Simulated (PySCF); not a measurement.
Job for PySCF: R-BP86/6-31G* on CH7BO (SMILES BC.O), a point of a bond scan (R = 1.160 Å).

```python
from pyscf import gto, scf, dft, mp
from pyscf.data.elements import chemcore

mol = gto.M(
    atom='''
    B     0.67230456   -0.24457985   -0.23167680
    H     1.31794256   -0.97935270    0.46836764
    H     1.32603407    0.52453290   -0.89494853
    C    -0.64248602   -0.83071409   -0.90081973
    H    -1.27088099   -0.07313833   -1.38419895
    H    -1.26912320   -1.39563636   -0.20494978
    H    -0.34904936   -1.52575781   -1.69518252
    O     0.04800893    0.85380800    1.02715023
    H    -0.55301400    1.70140080    0.51101657
    H     0.80724234    1.26593675    1.45997373
    ''',
    basis='6-31g*',
    cart=True,
    charge=0, spin=0, verbose=3, max_memory=1800)
mf = dft.RKS(mol, xc='b88,p86')
mf.conv_tol = 1e-8
mf.max_cycle = 100
mf.kernel()
if not mf.converged:
    mf = mf.newton().run(mf.mo_coeff, mf.mo_occ)
```

It printed:

```
converged SCF energy = -142.34198568584
```

The run converged.

Cost: roughly 10 core-seconds.
